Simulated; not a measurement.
The numbers below are computed, except where a source is named.
Correlation energies from several functionals, in hartree. Species: Gd53+ [Ne] 3s1; Sr [Kr] 5s2; Bi [Hg] 6p3. Code: a radial shooting solver on a logarithmic mesh with Libxc functionals. Model: non-relativistic Kohn-Sham, exchange-only PBE, spin-polarised, spherical densities, point nucleus. Every spin shell is full or empty, so the densities are truly spherical. Functionals are evaluated on that one density, not self-consistently.

functional     Gd53+       Sr       Bi
PW92         -1.4536  -3.4390  -8.6246
VWN5         -1.4575  -3.4542  -8.6599
Wigner      -0.57632  -1.9961  -4.4144
Chachiyo     -1.4450  -3.3904  -8.5303
PBE         -0.46446  -1.8461  -5.0881
PBEsol      -0.56072  -2.1112  -5.6938
LYP         -0.56161  -1.8339  -4.4745
PW91        -0.58559  -2.0031  -5.4571
OP (B88)    -0.53810  -1.7647  -4.3832
TPSS        -0.46663  -1.8506  -5.0837
revTPSS     -0.47198  -1.8804  -5.1274
SCAN        -0.47311  -1.8545  -5.1200
r2SCAN      -0.47819  -1.8701  -5.1377
B95         -0.78364  -2.2292  -6.3059
Tao-Mo      -0.42864  -1.7661  -4.9729

Run times: 3 timed runs behind this needed 0.14 to 0.45 s of wall time each, on one thread (processor not recorded).
